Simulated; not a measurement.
Kinetic energies: the exact non-interacting value of the Kohn-Sham orbitals and orbital-free approximations, in hartree. Species: Ne [Ne]; Hs+ [Rn] 5f14 6d5 7s2; Mo+ [Kr] 4d5; Co24+ [He] 2s1. Method: non-relativistic Kohn-Sham, PBE, spin-polarised, spherical densities, point nucleus; computed with a radial shooting solver on a logarithmic mesh with Libxc functionals. Every spin shell is full or empty, so the densities are truly spherical. Functionals are evaluated on that one density, not self-consistently.

functional           Ne      Hs+      Mo+    Co24+
exact           128.563  37552.5  3975.02  792.599
Thomas-Fermi     117.57    35984   3753.5   713.71
von Weizsacker   90.329    12012   1750.8   733.84
TF + vW          207.90    47996   5504.3   1447.5
TF + vW/9        127.61    37319   3948.1   795.25
TF + vW/5        135.64    38386   4103.7   860.48
LC94             128.35    37569   3978.1   793.73
APBEK            128.53    37574   3980.7   793.33
revAPBEK         129.14    37618   3988.5   799.72
Perdew 92        127.63    37321   3948.4   795.41
Thakkar          128.30    37234   3955.1   795.11
Pearson          125.31    37273   3936.5   760.18
LKT              175.57    42895   4791.8   1224.6
PG1              167.19    41706   4618.7   1167.8
DePristo-Kress   128.04    37479   3972.6   791.23
Ernzerhof        128.76    37386   3960.4   817.56

Run times: 4 timed runs behind this took 0.05 to 0.25 s of wall time each, on one thread (processor not recorded).
